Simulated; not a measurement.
All-electron atom: C in 2s2 2p2 3s2 (not the ground configuration). Method: non-relativistic Kohn-Sham, exchange-only B88, spin-polarised, spherical densities, point nucleus; open shells are filled with parallel spins first; computed with a radial shooting solver on a logarithmic mesh with Libxc functionals.

Normalised radial functions P(r) = r R(r), r in bohr:

r          2s up  2s down   2p up
0.01061   0.0892   0.0838  0.0016
0.01349   0.1114   0.1047  0.0025
0.01715   0.1385   0.1301  0.0040
0.02197   0.1722   0.1617  0.0065
0.02793   0.2108   0.1980  0.0104
0.03551   0.2554   0.2398  0.0163
0.04514   0.3050   0.2865  0.0257
0.05738   0.3577   0.3359  0.0400
0.07295   0.4092   0.3842  0.0616
0.09273   0.4526   0.4249  0.0938
0.1179    0.4774   0.4481  0.1406
0.1511    0.4686   0.4397  0.2090
0.192     0.4095   0.3840  0.2991
0.2441    0.2844   0.2664  0.4148
0.3104    0.0849   0.0791  0.5542
0.3945   -0.1819  -0.1715  0.7072
0.5016   -0.4843  -0.4581  0.8502
0.6376   -0.7622  -0.7299  0.9482
0.8106   -0.9417  -0.9132  0.9658
1.039    -0.9645  -0.9498  0.8793
1.32     -0.8251  -0.8313  0.7059
1.679    -0.5852  -0.6099  0.4876
2.134    -0.3365  -0.3672  0.2819
2.713    -0.1520  -0.1767  0.1320
3.449    -0.0519  -0.0660  0.0483
4.384    -0.0124  -0.0177  0.0128
5.573    -0.0019  -0.0031  0.0023
7.142    -0.0002  -0.0003  0.0002
9.079    0.0000  0.0000  0.0000
11.54    0.0000  0.0000  0.0000
14.67    0.0000  0.0000  0.0000

2s up: eigenvalue -36.927 eV, 1 radial node at r = 0.337 bohr, <r> = 1.15 bohr, 90 % of the charge inside 1.80 bohr. 2s down: eigenvalue -32.277 eV, 1 radial node at r = 0.337 bohr, <r> = 1.20 bohr, 90 % of the charge inside 1.88 bohr. 2p up: eigenvalue -30.868 eV, 0 radial nodes, <r> = 1.01 bohr, 90 % of the charge inside 1.66 bohr.

Cost: the calculation behind this took 0.12 s (wall time) on one thread (processor not recorded).
